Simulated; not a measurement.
Harmonic vibrations of Cu(CNMe)(SH) (C₂H₄CuNS) by finite differences.

```yaml
crystal:
  periodic: [false, false, false]
  atoms:
    - {symbol: Cu, position_ang: [0.135402, 0.063983, -2.119262]}
    - {symbol: C, position_ang: [0.131371, 0.062058, -0.320448]}
    - {symbol: N, position_ang: [0.123728, 0.058556, 0.855218]}
    - {symbol: C, position_ang: [0.119929, 0.056485, 2.262424]}
    - {symbol: H, position_ang: [1.029246, 0.547587, 2.641107]}
    - {symbol: H, position_ang: [0.090563, -0.977252, 2.639775]}
    - {symbol: H, position_ang: [-0.760490, 0.599213, 2.639415]}
    - {symbol: S, position_ang: [0.176606, 0.083527, -4.259204]}
    - {symbol: H, position_ang: [-1.046355, -0.494148, -4.339035]}
basis:
  gaussian: {orbitals: def2-SVP}
hamiltonian: {xc: r2scan, dispersion: d4}
scf: {omitted_lower_state_checks: [starts]}
phonons: {temperatures: {t_min: 298.15, t_max: 900, t_step: 200}}
```

```sh
$ dft run in.yaml --threads 4 --pin off --events-out ev --progress --plain --max-ram 3916MiB
```

Shortened log:

```
Functional definition: r2SCAN
mean field -59090.53396465 eV, -2171.5370701984 hartree, gradient 2.1e-5 eV, S^2 0.000000; 0 other end points of the search recorded, 0 dependent functions left out
mean field -59090.53395405 eV, -2171.5370698090 hartree, gradient 1.3e-6 eV, S^2 0.000000; 0 other end points of the search recorded, 0 dependent functions left out
mean field -59090.53395398 eV, -2171.5370698065 hartree, gradient 2.1e-6 eV, S^2 0.000000; 0 other end points of the search recorded, 0 dependent functions left out
mean field -59090.53395486 eV, -2171.5370698387 hartree, gradient 1.7e-6 eV, S^2 0.000000; 0 other end points of the search recorded, 0 dependent functions left out
mean field -59090.53395502 eV, -2171.5370698446 hartree, gradient 2.1e-6 eV, S^2 0.000000; 0 other end points of the search recorded, 0 dependent functions left out
mean field -59090.53387328 eV, -2171.5370668405 hartree, gradient 2.2e-6 eV, S^2 0.000000; 0 other end points of the search recorded, 0 dependent functions left out
mean field -59090.53388688 eV, -2171.5370673406 hartree, gradient 2.2e-6 eV, S^2 0.000000; 0 other end points of the search recorded, 0 dependent functions left out
mean field -59090.53395133 eV, -2171.5370697088 hartree, gradient 2.3e-6 eV, S^2 0.000000; 0 other end points of the search recorded, 0 dependent functions left out
mean field -59090.53394808 eV, -2171.5370695893 hartree, gradient 2.3e-6 eV, S^2 0.000000; 0 other end points of the search recorded, 0 dependent functions left out
mean field -59090.53395008 eV, -2171.5370696628 hartree, gradient 2.3e-6 eV, S^2 0.000000; 0 other end points of the search recorded, 0 dependent functions left out
mean field -59090.53394827 eV, -2171.5370695965 hartree, gradient 2.3e-6 eV, S^2 0.000000; 0 other end points of the search recorded, 0 dependent functions left out
mean field -59090.53357465 eV, -2171.5370558662 hartree, gradient 2.3e-6 eV, S^2 0.000000; 0 other end points of the search recorded, 0 dependent functions left out
mean field -59090.53358343 eV, -2171.5370561888 hartree, gradient 2.2e-6 eV, S^2 0.000000; 0 other end points of the search recorded, 0 dependent functions left out
mean field -59090.53394959 eV, -2171.5370696448 hartree, gradient 2.3e-6 eV, S^2 0.000000; 0 other end points of the search recorded, 0 dependent functions left out
mean field -59090.53393269 eV, -2171.5370690238 hartree, gradient 2.3e-6 eV, S^2 0.000000; 0 other end points of the search recorded, 0 dependent functions left out
mean field -59090.53394709 eV, -2171.5370695530 hartree, gradient 2.3e-6 eV, S^2 0.000000; 0 other end points of the search recorded, 0 dependent functions left out
mean field -59090.53393779 eV, -2171.5370692113 hartree, gradient 2.3e-6 eV, S^2 0.000000; 0 other end points of the search recorded, 0 dependent functions left out
mean field -59090.53351604 eV, -2171.5370537122 hartree, gradient 2.2e-6 eV, S^2 0.000000; 0 other end points of the search recorded, 0 dependent functions left out
mean field -59090.53347955 eV, -2171.5370523712 hartree, gradient 2.3e-6 eV, S^2 0.000000; 0 other end points of the search recorded, 0 dependent functions left out
mean field -59090.53378417 eV, -2171.5370635657 hartree, gradient 1.7e-6 eV, S^2 0.000000; 0 other end points of the search recorded, 0 dependent functions left out
mean field -59090.53379722 eV, -2171.5370640455 hartree, gradient 2.2e-6 eV, S^2 0.000000; 0 other end points of the search recorded, 0 dependent functions left out
mean field -59090.53378826 eV, -2171.5370637162 hartree, gradient 1.7e-6 eV, S^2 0.000000; 0 other end points of the search recorded, 0 dependent functions left out
mean field -59090.53379365 eV, -2171.5370639141 hartree, gradient 1.7e-6 eV, S^2 0.000000; 0 other end points of the search recorded, 0 dependent functions left out
mean field -59090.53380167 eV, -2171.5370642092 hartree, gradient 9.9e-7 eV, S^2 0.000000; 0 other end points of the search recorded, 0 dependent functions left out
mean field -59090.53381930 eV, -2171.5370648568 hartree, gradient 1.1e-6 eV, S^2 0.000000; 0 other end points of the search recorded, 0 dependent functions left out
mean field -59090.53388837 eV, -2171.5370673953 hartree, gradient 2.1e-6 eV, S^2 0.000000; 0 other end points of the search recorded, 0 dependent functions left out
mean field -59090.53388958 eV, -2171.5370674396 hartree, gradient 1.9e-6 eV, S^2 0.000000; 0 other end points of the search recorded, 0 dependent functions left out
mean field -59090.53393303 eV, -2171.5370690364 hartree, gradient 1.6e-6 eV, S^2 0.000000; 0 other end points of the search recorded, 0 dependent functions left out
mean field -59090.53393394 eV, -2171.5370690699 hartree, gradient 1.4e-6 eV, S^2 0.000000; 0 other end points of the search recorded, 0 dependent functions left out
mean field -59090.53393597 eV, -2171.5370691443 hartree, gradient 2.3e-6 eV, S^2 0.000000; 0 other end points of the search recorded, 0 dependent functions left out
mean field -59090.53393921 eV, -2171.5370692634 hartree, gradient 2.7e-6 eV, S^2 0.000000; 0 other end points of the search recorded, 0 dependent functions left out
mean field -59090.53395162 eV, -2171.5370697197 hartree, gradient 2.5e-6 eV, S^2 0.000000; 0 other end points of the search recorded, 0 dependent functions left out
mean field -59090.53395180 eV, -2171.5370697262 hartree, gradient 2.1e-6 eV, S^2 0.000000; 0 other end points of the search recorded, 0 dependent functions left out
mean field -59090.53386901 eV, -2171.5370666838 hartree, gradient 1.0e-6 eV, S^2 0.000000; 0 other end points of the search recorded, 0 dependent functions left out
mean field -59090.53387264 eV, -2171.5370668171 hartree, gradient 1.6e-6 eV, S^2 0.000000; 0 other end points of the search recorded, 0 dependent functions left out
mean field -59090.53394328 eV, -2171.5370694132 hartree, gradient 2.8e-6 eV, S^2 0.000000; 0 other end points of the search recorded, 0 dependent functions left out
mean field -59090.53393214 eV, -2171.5370690038 hartree, gradient 2.1e-6 eV, S^2 0.000000; 0 other end points of the search recorded, 0 dependent functions left out
mean field -59090.53389199 eV, -2171.5370675283 hartree, gradient 1.2e-6 eV, S^2 0.000000; 0 other end points of the search recorded, 0 dependent functions left out
mean field -59090.53389412 eV, -2171.5370676063 hartree, gradient 2.0e-6 eV, S^2 0.000000; 0 other end points of the search recorded, 0 dependent functions left out
mean field -59090.53392993 eV, -2171.5370689223 hartree, gradient 1.9e-6 eV, S^2 0.000000; 0 other end points of the search recorded, 0 dependent functions left out
mean field -59090.53392898 eV, -2171.5370688876 hartree, gradient 2.2e-6 eV, S^2 0.000000; 0 other end points of the search recorded, 0 dependent functions left out
mean field -59090.53394293 eV, -2171.5370694003 hartree, gradient 2.7e-6 eV, S^2 0.000000; 0 other end points of the search recorded, 0 dependent functions left out
mean field -59090.53393251 eV, -2171.5370690174 hartree, gradient 2.0e-6 eV, S^2 0.000000; 0 other end points of the search recorded, 0 dependent functions left out
mean field -59090.53389948 eV, -2171.5370678034 hartree, gradient 2.1e-6 eV, S^2 0.000000; 0 other end points of the search recorded, 0 dependent functions left out
mean field -59090.53389738 eV, -2171.5370677263 hartree, gradient 2.1e-6 eV, S^2 0.000000; 0 other end points of the search recorded, 0 dependent functions left out
mean field -59090.53394938 eV, -2171.5370696374 hartree, gradient 1.9e-6 eV, S^2 0.000000; 0 other end points of the search recorded, 0 dependent functions left out
mean field -59090.53394875 eV, -2171.5370696141 hartree, gradient 1.7e-6 eV, S^2 0.000000; 0 other end points of the search recorded, 0 dependent functions left out
mean field -59090.53391783 eV, -2171.5370684777 hartree, gradient 1.9e-6 eV, S^2 0.000000; 0 other end points of the search recorded, 0 dependent functions left out
mean field -59090.53392936 eV, -2171.5370689014 hartree, gradient 2.1e-6 eV, S^2 0.000000; 0 other end points of the search recorded, 0 dependent functions left out
mean field -59090.53389662 eV, -2171.5370676985 hartree, gradient 1.4e-6 eV, S^2 0.000000; 0 other end points of the search recorded, 0 dependent functions left out
mean field -59090.53390239 eV, -2171.5370679105 hartree, gradient 2.6e-6 eV, S^2 0.000000; 0 other end points of the search recorded, 0 dependent functions left out
mean field -59090.53394889 eV, -2171.5370696193 hartree, gradient 1.2e-6 eV, S^2 0.000000; 0 other end points of the search recorded, 0 dependent functions left out
mean field -59090.53395134 eV, -2171.5370697094 hartree, gradient 2.9e-6 eV, S^2 0.000000; 0 other end points of the search recorded, 0 dependent functions left out
mean field -59090.53395969 eV, -2171.5370700160 hartree, gradient 2.3e-6 eV, S^2 0.000000; 0 other end points of the search recorded, 0 dependent functions left out
mean field -59090.53396290 eV, -2171.5370701343 hartree, gradient 1.9e-6 eV, S^2 0.000000; 0 other end points of the search recorded, 0 dependent functions left out
WARN: phonons: modes at or below zero, which the zero-point energy, F, S and C_V leave out: 1, the lowest at -20.66 cm⁻¹. A minimum has none, and a first-order saddle one
Total energy: -59090.57794181 eV, -2171.5386863292 hartree
Atom 0 at     0.135402     0.063983    -2.119262 Å, force    -0.000076    -0.000074     0.000187 eV/Å
Atom 1 at     0.131371     0.062058    -0.320448 Å, force     0.000569     0.000322    -0.002579 eV/Å
Atom 2 at     0.123728     0.058556     0.855218 Å, force     0.003367     0.001851     0.005063 eV/Å
Atom 3 at     0.119929     0.056485     2.262424 Å, force    -0.002587    -0.001267    -0.006582 eV/Å
Atom 4 at     1.029246     0.547587     2.641107 Å, force    -0.000308    -0.000161    -0.000973 eV/Å
Atom 5 at     0.090563    -0.977252     2.639775 Å, force    -0.000038    -0.000597     0.001898 eV/Å
Atom 6 at    -0.760490     0.599213     2.639415 Å, force    -0.000368     0.000207     0.001754 eV/Å
Atom 7 at     0.176606     0.083527    -4.259204 Å, force     0.000673     0.000301     0.001258 eV/Å
Atom 8 at    -1.046355    -0.494148    -4.339035 Å, force    -0.001233    -0.000582    -0.000025 eV/Å
Dipole moment:    -0.164394    -0.077530     1.827072 e Å
Vibrations: -20.66 55.31 56.17 166.94 174.07 321.72 385.54 393.71 449.00 524.01 1045.58 1121.21 1122.24 1424.80 1452.74 1454.63 2279.42 2669.98 3037.04 3142.05 3144.94 cm⁻¹, zero-point energy 1.513915 eV
Checks for a lower state left out: starts
```

It took 77 s on 4 threads of Arm Neoverse V1 on a shared host.
